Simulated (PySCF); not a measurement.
Someone meant to run CAMB3LYP/def2-SVP, TDA in PySCF on BrCs, charge +1, doublet, at a GFN2-xTB geometry (such geometries of metal compounds can be far from the true shape) (a state made from the parent by changing its charge; the spin is typed, not shown lowest) (core potentials on Cs).

Input for PySCF:
```python
from pyscf import gto, scf, dft, tdscf

mol = gto.Mole()
mol.atom = '''
    Cs   -0.000000   -0.000000   -1.375505
    Br    0.000000    0.000000    2.161508
'''
mol.basis = 'def2-svp'
mol.ecp = {'Cs': 'def2-svp'}
mol.charge = 1
mol.spin = 1
mol.verbose = 4
mol.build()

mf = dft.UKS(mol)
mf.xc = 'camb3lyp'
mf.kernel()
td = mf.TDDFT_TDA()
td.nstates = 5
td.kernel()
td.analyze(verbose=3)
```

It wrote (shortened):

```
damping factor = 0
level_shift factor = 0
DIIS = <class 'pyscf.scf.diis.CDIIS'>
diis_start_cycle = 1
diis_space = 8
diis_damp = 0
SCF conv_tol = 1e-09
SCF conv_tol_grad = None
SCF max_cycles = 50
direct_scf = True
direct_scf_tol = 1e-13
number electrons alpha = 22  beta = 21
XC library pyscf.dft.libxc version 7.1.2
    S. Lehtola, C. Steigemann, M. J. T. Oliveira, and M. A. L. Marques,  SoftwareX 7, 1–5 (2018)
XC functionals = camb3lyp
    T. Yanai, D. P. Tew, and N. C. Handy,  Chem. Phys. Lett. 393, 51 (2004)
radial grids:
    Treutler-Ahlrichs [JCP 102, 346 (1995); DOI:10.1063/1.469408] (M4) radial grids

becke partition: Becke, JCP 88, 2547 (1988); DOI:10.1063/1.454033
pruning grids: <function nwchem_prune>
grids dens level: 3
symmetrized grids: False
atomic radii adjust function: <function treutler_atomic_radii_adjust>
small_rho_cutoff = 0
Set gradient conv threshold to 3.16228e-05
tot grids = 44136
init E= -2589.59113660287

cycle= 1 E= -2593.88439703209  delta_E= -4.29  |g|= 0.166  |ddm|= 1.47
cycle= 2 E= -2593.89594012707  delta_E= -0.0115  |g|= 0.0808  |ddm|= 0.366
cycle= 3 E= -2593.89725553013  delta_E= -0.00132  |g|= 0.0196  |ddm|= 0.0829
cycle= 4 E= -2593.89732138767  delta_E= -6.59e-05  |g|= 0.00158  |ddm|= 0.0152
cycle= 5 E= -2593.89732367413  delta_E= -2.29e-06  |g|= 0.000427  |ddm|= 0.00335
cycle= 6 E= -2593.89732382259  delta_E= -1.48e-07  |g|= 8.56e-05  |ddm|= 0.000801
cycle= 7 E= -2593.8973238288  delta_E= -6.21e-09  |g|= 1.42e-05  |ddm|= 0.000164
cycle= 8 E= -2593.89732382902  delta_E= -2.21e-10  |g|= 3.83e-06  |ddm|= 4.22e-05
Extra cycle  E= -2593.89732382903  delta_E= -7.28e-12  |g|= 2.61e-06  |ddm|= 9.91e-06
converged SCF energy = -2593.89732382903  <S^2> = 0.75175507  2S+1 = 2.0017543
Traceback (most recent call last):
  File "input.py", line 18, in <module>
  File "site-packages/pyscf/scf/hf.py", line 1813, in __getattr__
AttributeError: 'UKS' object has no attribute 'TDDFT_TDA'
```

Question: Why isn't this the intended calculation, and what should change?

Answer: The class name is misspelt. The run stops with an error: `AttributeError: 'UKS' object has no attribute 'TDDFT_TDA'`. Mend: TDA.
```diff
 mf.kernel()
-td = mf.TDDFT_TDA()
+td = mf.TDA()
 td.nstates = 5
```
The mended run converges to -2593.89732 Eh.
